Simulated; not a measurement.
Program: an electronic-structure code.

Input file:

```yaml
crystal:
  lattice:
    - [10.46, 0.0, 0.0]
    - [0.0, 15.69, 0.0]
    - [0.0, 0.0, 20.845]
  atoms:
    - { symbol: K, position: [0.25, 0.16666667, 0.0479731] }
    - { symbol: K, position: [0.75, 0.16666667, 0.0479731] }
    - { symbol: K, position: [0.25, 0.5, 0.0479731] }
    - { symbol: K, position: [0.75, 0.5, 0.0479731] }
    - { symbol: K, position: [0.25, 0.83333333, 0.0479731] }
    - { symbol: K, position: [0.75, 0.83333333, 0.0479731] }
    - { symbol: K, position: [0.01788899, -0.01945246, 0.20613787] }
    - { symbol: K, position: [0.43725114, -0.00880702, 0.15679343] }
    - { symbol: K, position: [0.05263185, 0.358054, 0.18489946] }
    - { symbol: K, position: [0.50458236, 0.36127094, 0.17039801] }
    - { symbol: K, position: [-0.03132789, 0.63211111, 0.19976155] }
    - { symbol: K, position: [0.50379477, 0.63728583, 0.16088957] }
    - { symbol: K, position: [0.35216083, 0.14477954, 0.29447734] }
    - { symbol: K, position: [0.7662436, 0.13577179, 0.29273776] }
    - { symbol: K, position: [0.27978659, 0.5150006, 0.3427206] }
    - { symbol: K, position: [0.71289045, 0.40068123, 0.34725342] }
    - { symbol: K, position: [0.23177783, 0.8435208, 0.34382771] }
    - { symbol: K, position: [0.7047918, 0.85871129, 0.32179939] }
    - { symbol: K, position: [0.01701413, 0.02443555, 0.4375717] }
    - { symbol: K, position: [0.37088673, -0.02635687, 0.5208404] }
    - { symbol: K, position: [0.14934112, 0.30045561, 0.4384688] }
    - { symbol: K, position: [0.71203282, 0.16982061, 0.52937217] }
    - { symbol: K, position: [-0.04748991, 0.64745586, 0.44131623] }
    - { symbol: K, position: [0.42976363, 0.71555952, 0.50804215] }
basis:
  ecutwfc: 420.0
kpoints:
  mp_grid: { grid: [2, 1, 1] }
hamiltonian:
  xc: pbe
scf:
  occupations: { method: fermi_dirac, width: 0.1 }
  lower_state_search: "off"
  max_iter: 65
md:
  timestep: 3.0
  n_steps: 25
  ensemble: nve
  temperature: 1000.0
  initial_velocities: maxwell_boltzmann
  seed: 292995
  constraints: [{ sites: [0, 1, 2, 3, 4, 5] }]
  masses: [{ species: K, mass: 0.0 }]
```

Run as:

```bash
$ dft run input.yaml --threads 4 --pin off --max-ram 10240MiB --backend cpu --events-out ev --progress --plain --runs-dir out
```

**Question.** What does the program answer?

**Answer.** The program refused the input.

```
Error: invalid value for `md.masses[].mass`: must be finite and > 0; got 0 u
```

Timing: the PBE dynamics run behind this (24 atoms in its input) lasted 0.03 s of wall time on 4 threads of AMD EPYC 7R13 (Zen 3). The host was shared, and the program was a development build.
